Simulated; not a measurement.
Computed with frozen-core SC-NEVPT2@CASSCF(2e,2o)/cc-pVTZ // PBE0-D3(BJ)/def2-TZVP.

Input:
```yaml
crystal:
  periodic: [false, false, false]
  atoms:
    - { symbol: N, position_ang: [-0.560408, -0.060571, 0.006957] }
    - { symbol: Si, position_ang: [0.978826, -0.76757, 0.218338] }
    - { symbol: H, position_ang: [-1.408546, -0.590915, 0.133202] }
    - { symbol: H, position_ang: [-0.747045, 0.896494, -0.248352] }
    - { symbol: H, position_ang: [1.737172, 0.522564, -0.110144] }
basis:
  gaussian: { orbitals: cc-pVTZ }
correlation:
  method: sc_nevpt2
  active_space: { window: { electrons: 2, orbitals: 2 } }
```

Output:

```
WARN dft: RAYON_NUM_THREADS=2 ignored (pool sized by the plan → 2); use --threads N
Functional definition: HF
614 factors; integrals over basis functions are off by at most 1.1e-3 eV
mean field evaluation 1: about -9389.7811 eV, gradient 3.2e1 eV
mean field evaluation 2: about -9389.7879 eV, gradient 3.2e1 eV
mean field evaluation 4: about -9391.8875 eV, gradient 2.4e0 eV
mean field evaluation 8: about -9391.9138 eV, gradient 9.2e-2 eV
mean field -9391.91389292 eV, -345.1464694971 hartree, gradient 6.0e-6 eV, S^2 0.000000; 0 other end points of the search recorded, 0 dependent functions left out
reference -9391.91389292 eV, -345.1464694971 hartree; 12, 12 occupied and 94, 94 virtual orbitals, 614 factors
state -9392.43836504 eV, -345.1657434919 hartree
state -9392.43836504 eV, -345.1657434919 hartree; corrected -9400.68754659 eV, -345.4688953224 hartree
Total energy: -9400.68754659 eV, -345.4688953224 hartree
```
